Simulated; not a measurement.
Exchange energies: the exact (Fock) value of the Kohn-Sham orbitals and density-functional approximations, as 100 (|E| - |E exact|)/|E exact|, negative where the magnitude is too small. Species: Og [Rn] 5f14 6d10 7s2 7p6; Au+ [Xe] 4f14 5d10. All-electron calculation, non-relativistic Kohn-Sham, exchange-only B88, spin-polarised, spherical densities, point nucleus. Program: a radial shooting solver on a logarithmic mesh with Libxc functionals. Every spin shell is full or empty, so the densities are truly spherical. Functionals are evaluated on that one density, not self-consistently.

| functional | Og | Au+ |
|---|---|---|
| exact (hartree) | -645.709 | -337.907 |
| LDA | -3.22 | -3.79 |
| B88 | +0.01 | +0.10 |
| PW91 | 0.00 | +0.08 |
| PW86 | -0.54 | -0.36 |
| WC | -0.56 | -0.60 |
| B86b | -0.07 | +0.03 |
| G96 | +0.45 | +0.49 |
| EV93 | -0.64 | -0.48 |
| APBE | +0.14 | +0.28 |
| revTPSS | -0.90 | -0.87 |
| MS2 | -0.71 | -0.64 |
| Tao-Mo | -0.85 | -0.81 |
| TASK | -1.60 | -1.81 |

Time and hardware: of two timed runs behind this, the shorter took 0.26 s of wall time and the longer 0.31 s, on one thread (processor not recorded).
